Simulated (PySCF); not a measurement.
PySCF input for F5OSi2, SMILES F[Si](F)O[Si](F)(F)F (connectivity only; charge and spin as stated), charge +1, multiplicity 1, M06-2X/def2-TZVP. The structure is a stationary point at B3LYP-D3(BJ)/def2-SVP. The spin state was assumed, not searched. The isomer is the one that the SMILES or the coordinates give; other isomers of the formula were not compared. Other conformers were not sampled.

```python
import numpy as np
from pyscf import gto, scf, dft, lo
from pyscf.data import radii
from pyscf.prop.polarizability import rks as pol

mol = gto.M(
    atom='''
    F     2.54111174   -1.40746711   -0.00277949
    Si    1.73074111   -0.10267565   -0.25391751
    F     2.56218225    1.11702443   -0.74742374
    O     0.20268078   -0.02407154   -0.02829751
    Si   -1.48851049    0.08594447    0.21862223
    F    -1.65232425    1.12416293    1.39084173
    F    -1.94541745   -1.37150607    0.59915504
    F    -2.06251620    0.58520906   -1.15973639
    ''',
    basis='def2-TZVP',
    charge=1,
    spin=0,
    max_memory=1600,
    verbose=4,
)
mf = dft.RKS(mol, xc='m06-2x').density_fit(auxbasis='def2-universal-jkfit')
mf.grids.level = 4
mf.conv_tol = 1e-10
mf.max_cycle = 100
mf.kernel()
mf.analyze()

# [left out here: the lines that compute and print the populations, bond orders and multipoles]
```

Log of the run:

```
PySCF version 2.14.0

[INPUT] verbose = 4
[INPUT] num. atoms = 8
[INPUT] num. electrons = 80
[INPUT] charge = 1
[INPUT] spin (= nelec alpha-beta = 2S) = 0
[INPUT] symmetry False subgroup None
[INPUT] Mole.unit = angstrom
[INPUT] Symbol           X                Y                Z      unit          X                Y                Z       unit  Magmom
[INPUT]  1 F      2.541111740000  -1.407467110000  -0.002779490000 AA    4.802005240517  -2.659727367233  -0.005252474866 Bohr   0.0
[INPUT]  2 Si     1.730741110000  -0.102675650000  -0.253917510000 AA    3.270626690426  -0.194028858162  -0.479834552132 Bohr   0.0
[INPUT]  3 F      2.562182250000   1.117024430000  -0.747423740000 AA    4.841822733722   2.110870247148  -1.412426167598 Bohr   0.0
[INPUT]  4 O      0.202680780000  -0.024071540000  -0.028297510000 AA    0.383011164913  -0.045488617997  -0.053474543907 Bohr   0.0
[INPUT]  5 Si    -1.488510490000   0.085944470000   0.218622230000 AA   -2.812877159642   0.162411510221   0.413136139442 Bohr   0.0
[INPUT]  6 F     -1.652324250000   1.124162930000   1.390841730000 AA   -3.122440301477   2.124360057089   2.628309952316 Bohr   0.0
[INPUT]  7 F     -1.945417450000  -1.371506070000   0.599155040000 AA   -3.676306178450  -2.591770850479   1.132238931753 Bohr   0.0
[INPUT]  8 F     -2.062516200000   0.585209060000  -1.159736390000 AA   -3.897590745479   1.105884849014  -2.191584153792 Bohr   0.0

nuclear repulsion = 588.437016011634
number of shells = 92
number of NR pGTOs = 402
number of NR cGTOs = 260
basis = def2-TZVP
ecp = {}


[settings echo left out]
init E= -1154.75638840057
  HOMO = -0.518265714888405  LUMO = -0.123382818912845  gap/eV = 10.74531
cycle= 1 E= -1153.37837011406  delta_E= 1.38  |g|= 1.07  |ddm|= 2.93
  HOMO = -0.643086937363164  LUMO = -0.341466083265811  gap/eV = 8.20752
cycle= 2 E= -1153.3499032648  delta_E= 0.0285  |g|= 1.27  |ddm|= 1.37
  HOMO = -0.718140049067461  LUMO = -0.308899222751622  gap/eV = 11.13601
[...]
MO #253 energy= 11.3446121702232   occ= 0
MO #254 energy= 11.6402076450851   occ= 0
MO #255 energy= 43.5133585141201   occ= 0
MO #256 energy= 56.8023449066939   occ= 0
MO #257 energy= 56.8374169858672   occ= 0
MO #258 energy= 56.9209676974354   occ= 0
MO #259 energy= 56.9221658030945   occ= 0
MO #260 energy= 56.9305349631271   occ= 0
 ** Mulliken pop on meta-lowdin orthogonal AOs  **
 ** Mulliken pop  **
pop of  0 F 1s            1.99999
pop of  0 F 2s            1.82864
pop of  0 F 3s            0.00200
pop of  0 F 4s            0.00037
pop of  0 F 5s            0.00005
pop of  0 F 2px           1.86698
pop of  0 F 2py           1.79073
pop of  0 F 2pz           1.87643
pop of  0 F 3px           0.00103
pop of  0 F 3py           0.00055
pop of  0 F 3pz           0.00097
pop of  0 F 4px           0.00092
pop of  0 F 4py           0.00150
pop of  0 F 4pz           0.00052
pop of  0 F 3dxy          0.00470
pop of  0 F 3dyz          0.00286
pop of  0 F 3dz^2         0.00164
pop of  0 F 3dxz          0.00123
pop of  0 F 3dx2-y2       0.00375
pop of  0 F 4dxy          0.00076
pop of  0 F 4dyz          0.00045
pop of  0 F 4dz^2         0.00026
pop of  0 F 4dxz          0.00020
pop of  0 F 4dx2-y2       0.00058
pop of  0 F 4f-3          0.00011
pop of  0 F 4f-2          0.00008
pop of  0 F 4f-1          0.00006
pop of  0 F 4f+0          0.00004
pop of  0 F 4f+1          0.00003
pop of  0 F 4f+2          0.00002
pop of  0 F 4f+3          0.00016
pop of  1 Si 1s           1.99999
pop of  1 Si 2s           1.99959
pop of  1 Si 3s           0.57886
pop of  1 Si 4s           0.01289
pop of  1 Si 5s           0.00099
pop of  1 Si 2px          1.99994
pop of  1 Si 2py          1.99994
pop of  1 Si 2pz          1.99991
pop of  1 Si 3px          0.46763
pop of  1 Si 3py          0.43188
pop of  1 Si 3pz          0.36817
pop of  1 Si 4px          0.01333
pop of  1 Si 4py          0.01629
pop of  1 Si 4pz          0.01124
pop of  1 Si 5px          0.00477
pop of  1 Si 5py          0.00437
pop of  1 Si 5pz          0.00067
pop of  1 Si 6px          0.00040
pop of  1 Si 6py          0.00026
pop of  1 Si 6pz          0.00004
pop of  1 Si 3dxy         0.01505
pop of  1 Si 3dyz         0.01379
pop of  1 Si 3dz^2        0.00668
pop of  1 Si 3dxz         0.01814
pop of  1 Si 3dx2-y2      0.01383
pop of  1 Si 4dxy         0.00893
pop of  1 Si 4dyz         0.00309
pop of  1 Si 4dz^2        0.00141
pop of  1 Si 4dxz         0.00396
pop of  1 Si 4dx2-y2      0.00713
pop of  1 Si 4f-3         0.00377
pop of  1 Si 4f-2         0.00097
pop of  1 Si 4f-1         0.00089
pop of  1 Si 4f+0         0.00096
pop of  1 Si 4f+1         0.00086
pop of  1 Si 4f+2         0.00092
pop of  1 Si 4f+3         0.00124
pop of  2 F 1s            1.99999
pop of  2 F 2s            1.82869
pop of  2 F 3s            0.00202
pop of  2 F 4s            0.00037
pop of  2 F 5s            0.00005
pop of  2 F 2px           1.86458
pop of  2 F 2py           1.80586
pop of  2 F 2pz           1.86382
pop of  2 F 3px           0.00102
pop of  2 F 3py           0.00062
pop of  2 F 3pz           0.00091
pop of  2 F 4px           0.00094
pop of  2 F 4py           0.00137
pop of  2 F 4pz           0.00062
pop of  2 F 3dxy          0.00441
pop of  2 F 3dyz          0.00303
pop of  2 F 3dz^2         0.00181
pop of  2 F 3dxz          0.00162
pop of  2 F 3dx2-y2       0.00331
pop of  2 F 4dxy          0.00072
pop of  2 F 4dyz          0.00048
pop of  2 F 4dz^2         0.00028
pop of  2 F 4dxz          0.00026
pop of  2 F 4dx2-y2       0.00050
pop of  2 F 4f-3          0.00010
pop of  2 F 4f-2          0.00010
pop of  2 F 4f-1          0.00006
pop of  2 F 4f+0          0.00004
pop of  2 F 4f+1          0.00003
pop of  2 F 4f+2          0.00004
pop of  2 F 4f+3          0.00014
pop of  3 O 1s            1.99998
pop of  3 O 2s            1.58503
pop of  3 O 3s            0.00209
pop of  3 O 4s            0.00103
pop of  3 O 5s            0.00011
pop of  3 O 2px           1.56847
pop of  3 O 2py           1.82985
pop of  3 O 2pz           1.77428
pop of  3 O 3px           0.00123
pop of  3 O 3py           0.00364
pop of  3 O 3pz           0.00360
pop of  3 O 4px           0.00439
pop of  3 O 4py           0.00122
pop of  3 O 4pz           0.00127
pop of  3 O 3dxy          0.00100
pop of  3 O 3dyz          0.00015
pop of  3 O 3dz^2         0.00101
pop of  3 O 3dxz          0.00146
pop of  3 O 3dx2-y2       0.00333
pop of  3 O 4dxy          0.00021
pop of  3 O 4dyz          0.00006
pop of  3 O 4dz^2         0.00013
pop of  3 O 4dxz          0.00028
pop of  3 O 4dx2-y2       0.00038
pop of  3 O 4f-3          0.00068
pop of  3 O 4f-2          0.00005
pop of  3 O 4f-1          0.00003
pop of  3 O 4f+0          0.00026
pop of  3 O 4f+1          0.00050
pop of  3 O 4f+2          0.00052
pop of  3 O 4f+3          0.00087
pop of  4 Si 1s           1.99999
pop of  4 Si 2s           1.99962
pop of  4 Si 3s           0.59063
pop of  4 Si 4s           0.01273
pop of  4 Si 5s           0.00082
pop of  4 Si 2px          1.99993
pop of  4 Si 2py          1.99994
pop of  4 Si 2pz          1.99994
pop of  4 Si 3px          0.43942
pop of  4 Si 3py          0.43365
pop of  4 Si 3pz          0.43336
pop of  4 Si 4px          0.00894
pop of  4 Si 4py          0.01580
pop of  4 Si 4pz          0.01568
pop of  4 Si 5px          0.00265
pop of  4 Si 5py          0.00384
pop of  4 Si 5pz          0.00378
pop of  4 Si 6px          0.00015
pop of  4 Si 6py          0.00024
pop of  4 Si 6pz          0.00024
pop of  4 Si 3dxy         0.01361
pop of  4 Si 3dyz         0.01546
pop of  4 Si 3dz^2        0.01583
pop of  4 Si 3dxz         0.01310
pop of  4 Si 3dx2-y2      0.01369
pop of  4 Si 4dxy         0.00453
pop of  4 Si 4dyz         0.00682
pop of  4 Si 4dz^2        0.00606
pop of  4 Si 4dxz         0.00458
pop of  4 Si 4dx2-y2      0.00556
pop of  4 Si 4f-3         0.00177
pop of  4 Si 4f-2         0.00121
pop of  4 Si 4f-1         0.00213
pop of  4 Si 4f+0         0.00257
pop of  4 Si 4f+1         0.00072
pop of  4 Si 4f+2         0.00238
pop of  4 Si 4f+3         0.00085
pop of  5 F 1s            1.99999
pop of  5 F 2s            1.83075
pop of  5 F 3s            0.00218
pop of  5 F 4s            0.00040
pop of  5 F 5s            0.00006
pop of  5 F 2px           1.91100
pop of  5 F 2py           1.85182
pop of  5 F 2pz           1.83482
pop of  5 F 3px           0.00113
pop of  5 F 3py           0.00073
pop of  5 F 3pz           0.00063
pop of  5 F 4px           0.00051
pop of  5 F 4py           0.00116
pop of  5 F 4pz           0.00134
pop of  5 F 3dxy          0.00141
pop of  5 F 3dyz          0.00457
pop of  5 F 3dz^2         0.00289
pop of  5 F 3dxz          0.00178
pop of  5 F 3dx2-y2       0.00164
pop of  5 F 4dxy          0.00022
pop of  5 F 4dyz          0.00076
pop of  5 F 4dz^2         0.00045
pop of  5 F 4dxz          0.00028
pop of  5 F 4dx2-y2       0.00026
pop of  5 F 4f-3          0.00002
pop of  5 F 4f-2          0.00007
pop of  5 F 4f-1          0.00015
pop of  5 F 4f+0          0.00006
pop of  5 F 4f+1          0.00002
pop of  5 F 4f+2          0.00011
pop of  5 F 4f+3          0.00002
pop of  6 F 1s            1.99999
pop of  6 F 2s            1.83068
pop of  6 F 3s            0.00219
pop of  6 F 4s            0.00040
pop of  6 F 5s            0.00006
pop of  6 F 2px           1.90092
pop of  6 F 2py           1.79013
pop of  6 F 2pz           1.90563
pop of  6 F 3px           0.00108
pop of  6 F 3py           0.00032
pop of  6 F 3pz           0.00108
pop of  6 F 4px           0.00062
pop of  6 F 4py           0.00180
pop of  6 F 4pz           0.00059
pop of  6 F 3dxy          0.00331
pop of  6 F 3dyz          0.00304
pop of  6 F 3dz^2         0.00160
pop of  6 F 3dxz          0.00054
pop of  6 F 3dx2-y2       0.00384
pop of  6 F 4dxy          0.00052
pop of  6 F 4dyz          0.00048
pop of  6 F 4dz^2         0.00026
pop of  6 F 4dxz          0.00009
pop of  6 F 4dx2-y2       0.00062
pop of  6 F 4f-3          0.00010
pop of  6 F 4f-2          0.00004
pop of  6 F 4f-1          0.00008
pop of  6 F 4f+0          0.00005
pop of  6 F 4f+1          0.00001
pop of  6 F 4f+2          0.00006
pop of  6 F 4f+3          0.00011
pop of  7 F 1s            1.99999
pop of  7 F 2s            1.83073
pop of  7 F 3s            0.00218
pop of  7 F 4s            0.00040
pop of  7 F 5s            0.00006
pop of  7 F 2px           1.89443
pop of  7 F 2py           1.89984
pop of  7 F 2pz           1.80321
pop of  7 F 3px           0.00105
pop of  7 F 3py           0.00104
pop of  7 F 3pz           0.00040
pop of  7 F 4px           0.00068
pop of  7 F 4py           0.00065
pop of  7 F 4pz           0.00167
pop of  7 F 3dxy          0.00088
pop of  7 F 3dyz          0.00306
pop of  7 F 3dz^2         0.00422
pop of  7 F 3dxz          0.00336
pop of  7 F 3dx2-y2       0.00078
pop of  7 F 4dxy          0.00014
pop of  7 F 4dyz          0.00049
pop of  7 F 4dz^2         0.00068
pop of  7 F 4dxz          0.00053
pop of  7 F 4dx2-y2       0.00013
pop of  7 F 4f-3          0.00001
pop of  7 F 4f-2          0.00006
pop of  7 F 4f-1          0.00011
pop of  7 F 4f+0          0.00010
pop of  7 F 4f+1          0.00012
pop of  7 F 4f+2          0.00005
pop of  7 F 4f+3          0.00001
 [note: PySCF takes these on meta-Lowdin orbitals]
 ** Mulliken atomic charges  **
charge of    0F =     -0.38761
charge of    1Si =      1.98721
charge of    2F =     -0.38778
charge of    3O =     -0.78712
charge of    4Si =      1.92779
charge of    5F =     -0.45120
charge of    6F =     -0.45024
charge of    7F =     -0.45105

WARN: System has nonzero charge 1; the dipole moment is origin-dependent.
Location of origin: [0. 0. 0.]

Dipole moment(X, Y, Z, Debye):  4.74014, -0.28608, -0.69526
Mulliken charges [-0.1427  1.1564 -0.1428 -0.246   1.0526 -0.2265 -0.2248 -0.2263] spin [0. 0. 0. 0. 0. 0. 0. 0.]
lowdin charges [ 0.1591  0.367   0.1589  0.1193 -0.0999  0.0982  0.0992  0.0983] spin [0. 0. 0. 0. 0. 0. 0. 0.]
meta_lowdin charges [-0.3876  1.9872 -0.3878 -0.7871  1.9278 -0.4512 -0.4502 -0.451 ] spin [0. 0. 0. 0. 0. 0. 0. 0.]
IAO charges [-0.4347  2.1275 -0.4348 -0.8454  2.0705 -0.4948 -0.4937 -0.4946] spin [0. 0. 0. 0. 0. 0. 0. 0.]
bond order F1-Si2: Mayer 1.354, Wiberg (Lowdin) 1.907
bond order Si2-F3: Mayer 1.353, Wiberg (Lowdin) 1.907
bond order Si2-O4: Mayer 1.534, Wiberg (Lowdin) 1.941
bond order Si2-Si5: Mayer 0.063, Wiberg (Lowdin) 0.171
bond order O4-Si5: Mayer 0.843, Wiberg (Lowdin) 1.218
bond order Si5-F6: Mayer 1.254, Wiberg (Lowdin) 1.807
bond order Si5-F7: Mayer 1.256, Wiberg (Lowdin) 1.809
bond order Si5-F8: Mayer 1.254, Wiberg (Lowdin) 1.807
dipole / D [ 4.7401 -0.2861 -0.6953] traceless quadrupole (Buckingham) / D A [[ 15.0211  -1.3034  -2.8612]
 [ -1.3034 -10.3055   1.8796]
 [ -2.8612   1.8796  -4.7156]]
ESP charges [-0.2295  1.62   -0.232  -0.6799  1.234  -0.2374 -0.2381 -0.2372]
Isotropic polarizability 36.8669802821
Polarizability anisotropy 9.98952783337
 [note: in bohr^3; PySCF takes this anisotropy from the diagonal elements alone, so it depends on the orientation. The off-diagonal elements here (xy -0.635, xz -1.765, yz -1.150) make the rotation-invariant anisotropy larger]
```

The run converged.

Cost: very roughly 8 core-minutes.
